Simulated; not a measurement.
Results of a calculation; reference values are marked as such.
Level of theory: non-relativistic Kohn-Sham, LDA (Slater exchange, VWN5 correlation), spin-polarised, spherical densities, point nucleus; open shells are filled with parallel spins first (spin-orbit coupling, left out, can overturn this in heavy ions) (a radial shooting solver on a logarithmic mesh with Libxc functionals). Response by self-consistent Sternheimer equations with the Hartree and adiabatic LDA kernel. For heavy and open-shell atoms this level of theory can miss by tens of per cent. Rank Al, Xe3+, Os, F3+, O2+, No+, Lr, Bk, At+ (NIST ground configurations) by static dipole polarisability, largest first.

Answer. Bk 231.4, Lr 191.6, No+ 98.10, Os 74.76, Al 65.65, At+ 25.89, Xe3+ 9.949, O2+ 1.735, F3+ 0.9336 bohr^3.

Timing: 9 timed runs behind this needed 0.17 to 5.2 s of wall time each (median 2.2 s), on one thread (processor not recorded).
